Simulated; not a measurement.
C₆H₁₅O, doublet, geometry from GFN2-xTB of the parent state (a state made from the parent by changing its charge; the spin is typed, not shown lowest); R2SCAN/6-31G* run with an electronic-structure code.

The input:
Input:
```yaml
crystal:
  periodic: [false, false, false]
  atoms:
    - {symbol: C, position_ang: [1.51690442, -1.41971904, -0.24378573]}
    - {symbol: C, position_ang: [1.40505215, -0.07373810, 0.48414863]}
    - {symbol: C, position_ang: [2.01623325, 1.03976375, -0.36381501]}
    - {symbol: C, position_ang: [-0.02692007, 0.26556411, 0.93788271]}
    - {symbol: C, position_ang: [-1.05411537, 0.38736354, -0.17379600]}
    - {symbol: C, position_ang: [-2.37166067, 0.98323651, 0.26509911]}
    - {symbol: O, position_ang: [-1.34287486, -1.02525699, -0.61158989]}
    - {symbol: H, position_ang: [0.99879037, -2.21740868, 0.29055638]}
    - {symbol: H, position_ang: [1.20911345, -1.35273697, -1.29212350]}
    - {symbol: H, position_ang: [2.56418651, -1.71381692, -0.27863193]}
    - {symbol: H, position_ang: [1.99290782, -0.14922192, 1.40299502]}
    - {symbol: H, position_ang: [1.54026238, 1.12375991, -1.33877963]}
    - {symbol: H, position_ang: [3.07020753, 0.83878908, -0.53175862]}
    - {symbol: H, position_ang: [1.93627406, 1.99739621, 0.14226544]}
    - {symbol: H, position_ang: [0.00382205, 1.21808948, 1.46647643]}
    - {symbol: H, position_ang: [-0.37865578, -0.48306837, 1.65105011]}
    - {symbol: H, position_ang: [-0.64768996, 0.92780748, -1.03290850]}
    - {symbol: H, position_ang: [-2.77234369, 0.44338393, 1.11865954]}
    - {symbol: H, position_ang: [-2.22326304, 2.01889486, 0.55474022]}
    - {symbol: H, position_ang: [-3.10154716, 0.96724142, -0.54110959]}
    - {symbol: H, position_ang: [-1.90738052, -1.04673974, -1.40881562]}
    - {symbol: H, position_ang: [-0.45464738, -1.46513842, -0.74429878]}
basis:
  gaussian:
    orbitals: 6-31G*
hamiltonian:
  xc: r2scan
magnetization: {spin_polarized: false, initial_magnetization: 1}
```

**Question.** Write the output that the program gives for this input, abridged.

**Answer.** 
```
Functional definition: r2SCAN
1809 factors; their error is unknown
mean field evaluation 1: about -8488.5977 eV, gradient 7.8e1 eV
mean field evaluation 2: about -8475.1155 eV, gradient 1.1e2 eV
mean field evaluation 4: about -8503.6437 eV, gradient 7.8e0 eV
mean field evaluation 8: about -8503.7937 eV, gradient 4.7e-1 eV
mean field evaluation 16: about -8503.6658 eV, gradient 4.5e-3 eV
mean field evaluation 32: about -8500.1125 eV, gradient 7.5e0 eV
mean field -8503.66576199 eV, -312.5039527615 hartree, gradient 5.7e-5 eV, S^2 0.750000; 2 other end points of the search recorded, 0 dependent functions left out
reference -8503.66577189 eV, -312.5039531254 hartree; 30, 29 occupied and 105, 106 virtual orbitals, 1809 factors
Total energy: -8503.66577189 eV, -312.5039531254 hartree
```
